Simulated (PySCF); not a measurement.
Compound: C₇H₁₀O.
SMILES with atom numbers: `[CH2:1]=[CH:2]/[CH:3]=[CH:4]\[CH:5]=[CH:6]\[CH2:7][OH:8]` (hydrogens: H9, H10 on C1; H11 on C2; H12 on C3; H13 on C4; H14 on C5; H15 on C6; H16, H17 on C7; H18 on O8)

The closed-shell SCF was solved with PySCF and density fitting under several settings on one GFN2-xTB geometry (grid level 2 and gas phase unless stated).

```tsv
settings	basis functions	SCF cycles	E (Eh)	HOMO (eV)	LUMO (eV)	dipole (D)
PBE0/pcSseg-1	186	14	-347.4670	-6.17	-1.31	1.47
PBE0/def2-SVPD	243	14	-347.2767	-6.19	-1.35	1.45
```

Q: Estimate the row for these settings: PBE0/def2-SVP.

A: 
| settings | basis functions | SCF cycles | E (Eh) | HOMO (eV) | LUMO (eV) | dipole (D) |
| --- | --- | --- | --- | --- | --- | --- |
| PBE0/def2-SVP | 162 | 14 | -347.2552 | -6.09 | -1.22 | 1.38 |

Q: Over all rows, what range does the HOMO–LUMO gap span?

A: From 4.84 eV (PBE0/def2-SVPD) to 4.87 eV (PBE0/def2-SVP).

Q: And the dipole moment?

A: From 1.38 D (PBE0/def2-SVP) to 1.47 D (PBE0/pcSseg-1); the largest is 1.07 times the smallest, and the median is 1.45 D.

Q: Compare two rows with the functional PBE0: PBE0/def2-SVPD and PBE0/def2-SVP. Which energy is lower, and by how much?

A: PBE0/def2-SVPD (243 functions) lies 0.0215 Eh or 13 kcal/mol below PBE0/def2-SVP (162 functions).

Cycle counts include a coarse-grid stage where the run had one.

Shape of the structure used: `[CH2:1]=[CH:2]/[CH:3]=[CH:4]\[CH:5]=[CH:6]\[CH2:7][OH:8]`: C1–C2–C3–C4 179°, C3–C4–C5–C6 179°, C5–C6–C7–O8 -9°, H–O8–C7–C6 -56°.

One conformer stands for the species.

Cost: 3 timed runs behind this (inputs of 18 atoms) took 35 s to 1.8 min of wall time each, on one thread of Arm Neoverse V1 (where recorded). For example: PBE0/pcSseg-1 NMR shielding, 35 s; TDDFT PBE0/def2-SVPD, 1.8 min. This isn't a like-for-like benchmark. Some hosts were shared, so the times are rough.
